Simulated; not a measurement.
`CC(C)O[Si]F` + `BN` → `BNC(C)C` + `O[Si]F`  (substitution at a C–O bond)

Calculated with an electronic-structure code (gas phase, PBE0-D4/def2-TZVP geometries, no zero-point term in ΔE). CBS: MP2 limit from def2 TZ/QZ plus the TZ coupled-cluster correction, frozen cores. This one scheme is used for every species. DFT in def2-TZVPP. B3LYP here is the variant with VWN-RPA as its local correlation; programs differ in this. One conformer a species, not always the lowest.

`CC(C)O[Si]F`:

Z-matrix (Å, degrees):
```
C
C 1 1.513
H 1 1.092 2 110.3
H 1 1.092 2 110.8 3 120.0
H 1 1.092 2 110.3 3 -119.9
C 2 1.513 1 112.7 3 60.1
O 2 1.431 1 108.4 3 180.0
H 2 1.095 1 109.5 3 -62.0
H 6 1.092 2 110.3 1 59.9
H 6 1.091 2 110.9 1 180.0
H 6 1.092 2 110.3 1 -60.0
Si 7 1.626 2 133.4 1 118.8
F 12 1.623 7 102.6 2 -0.0
```

`BN`:

Z-matrix (Å, degrees):
```
B
N 1 1.385
H 1 1.197 2 119.0
H 1 1.197 2 119.0 3 -180.0
H 2 1.006 1 123.2 3 -0.0
H 2 1.006 1 123.2 3 180.0
```

`BNC(C)C`:

```xyz
15

B     0.059   -2.252   -0.412
N    -0.354   -1.035    0.097
C     0.238    0.270   -0.143
C    -0.760    1.199   -0.817
C     0.772    0.868    1.149
H     1.010   -2.283   -1.141
H    -0.545   -3.241   -0.109
H    -1.155   -1.000    0.713
H     1.076    0.097   -0.825
H    -0.308    2.171   -1.027
H    -1.116    0.771   -1.755
H    -1.627    1.369   -0.170
H     1.506    0.204    1.609
H     1.245    1.835    0.965
H    -0.040    1.026    1.866
```

`O[Si]F`:

Cartesian coordinates in Å:
```
O -0.052 -0.904 0.390
Si 0.166 0.668 0.794
F 0.074 1.391 -0.653
H -0.187 -1.154 -0.530
```

Is it downhill or uphill in electronic energy at CCSD(T)/CBS, and by how much? (Best estimate.)

The program gave: Downhill: ΔE = -3.1 kcal/mol.

What do these levels give: B3LYP-D4, B3LYP, SCS-MP2/def2-TZVPP, CCSD/def2-TZVPP, MP2/CBS(def2), CCSD/CBS(def2)? (Estimate.)

Computed: B3LYP-D4 -1.2, B3LYP -1.5, SCS-MP2/def2-TZVPP -2.9, CCSD/def2-TZVPP -2.8, MP2/CBS(def2) -3.8, CCSD/CBS(def2) -3.0 kcal/mol.

Largest T1 diagnostic among the species: 0.015.

In def2-TZVPP, CCSD(T) changes the Hartree–Fock value by −2.2 kcal/mol (the triples alone add −0.1 kcal/mol) and MP2 changes it by −3.0 kcal/mol.

Wall-clock times of runs on species here (4 to 15 atoms): PBE0-D4/def2-TZVPP single point (4 runs), 0.65 to 8.5 s each; B3LYP-D4/def2-TZVPP single point (4 runs), 0.8 to 14 s each; PBE0-D4/def2-TZVP relaxation (4 runs), 3.3 s to 3.3 min each; PBE0-D4/def2-TZVP vibrational analysis (3 runs), 9 s to 2.9 min each; CCSD(T)/def2-TZVPP single point (4 runs), 2.1 s to 11 min each. They ran on 2 to 4 threads of Arm Neoverse V2 or Intel Xeon at 2.5 GHz (where recorded). Some hosts were shared, so the times are rough. The program was a development build.
